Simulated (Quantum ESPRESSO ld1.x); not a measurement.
Values are calculated unless marked as measured or tabulated.
Fr+, 86 electrons, occupied as [Rn].

Code: ld1.x of Quantum ESPRESSO 7.5. Model: scalar-relativistic Kohn-Sham, exchange-only B88, spin-unpolarised, spherical densities, point nucleus.

Energy parts (eV):
part                  energy
total              -660009.7
kinetic             760706.2
electron-nucleus  -1658331.8
Hartree             249157.8
exchange            -11541.8

Orbitals (lengths in bohr, moments of r in powers of bohr; r(max) is where P^2 peaks):
| orbital | occ. | eigenvalue (eV) | r(max) |
|---|---|---|---|
| 1s | 2 | -101433 | 0.0090 |
| 2s | 2 | -18559.2 | 0.053 |
| 2p | 6 | -15681.6 | 0.044 |
| 3s | 2 | -4580.75 | 0.149 |
| 3p | 6 | -3770.20 | 0.150 |
| 3d | 10 | -3008.06 | 0.122 |
| 4s | 2 | -1111.01 | 0.331 |
| 4p | 6 | -845.849 | 0.353 |
| 4d | 10 | -559.230 | 0.356 |
| 4f | 14 | -248.074 | 0.315 |
| 5s | 2 | -225.798 | 0.702 |
| 5p | 6 | -147.508 | 0.785 |
| 5d | 10 | -61.6157 | 0.907 |
| 6s | 2 | -32.6313 | 1.57 |
| 6p | 6 | -16.3602 | 1.94 |
| 7s | 0 | -5.5232 | 4.21 |
| 5f | 0 | -0.9311 | 12.8 |

The highest occupied level is 6p at -16.360 eV. The density falls to 0.001 e/bohr^3 at r = 4.24 bohr. Summed over all electrons, <r^2> = 65.98 bohr^2, which gives a Langevin (diamagnetic) susceptibility term of -52.3 x 10^-6 cm^3/mol.

Time and hardware: the calculation behind this took 0.81 s of wall time on one thread (processor not recorded).
